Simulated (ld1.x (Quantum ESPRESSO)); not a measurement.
**Building the ultrasoft potential for polonium (Wu–Cohen, scalar-relativistic).**

Po (Z = 84), ultrasoft, made with ld1.x (Quantum ESPRESSO) 7.5 (Wu–Cohen, scalar-relativistic). Core [Kr] 4d10 4f14 5s2, reference 5p6 5d10 6s2 6p3 (charge +1). Waves: 6s (bound): rcut 1.50, rcutus 1.85 bohr; 6s channel at -1.15 Ry: rcut 1.50, rcutus 1.85 bohr; 5p (bound): rcut 1.35, rcutus 1.60 bohr; 6p (bound): rcut 1.35, rcutus 1.60 bohr; 5d (bound): rcut 1.25, rcutus 1.30 bohr; 5d channel at -0.4 Ry: rcut 1.25, rcutus 1.30 bohr. Local part: all-electron potential smoothed inside 1.80 bohr (lloc = -1). Core correction: Bessel-smoothed model core inside 1.15 bohr. Augmentation charge: PSQ, inside the norm-conserving radii.

All-electron outer shells of the reference configuration (Wu–Cohen, scalar-relativistic, ld1.x):

```csv
shell,level (eV),outermost node (bohr),outermost maximum (bohr)
5s,-180.51,0.43,0.76
5p,-114.74,0.47,0.83
5d,-41.74,0.50,0.99
6s,-25.08,0.96,1.77
6p,-13.03,1.10,2.24
```

What the tests gave:

| Quantity | Value |
| --- | --- |
| Cutoffs needed | 90 Ry and 160 Ry (the cutoffs (Ry, on a coarse ladder) from which the occupation-weighted sum of valence levels, in a spherical-Bessel basis at the reference potential, stays within 10 and 1 mRy of its value at 400 Ry) |
| Ghost test | no extra level below or beside the all-electron valence levels (s, p, d, f tested) (spherical-Bessel basis up to 400 Ry, 20 bohr box) |
| Configuration tests | test run stopped at test 5 of 7 (negative rho) |
| Lowest eigenvalue of the overlap operator | 0.10 (p channel) |
| Density cutoff estimated by the generator | 278 Ry |

Generation and tests took about 1.8 s on one core of a shared server CPU.
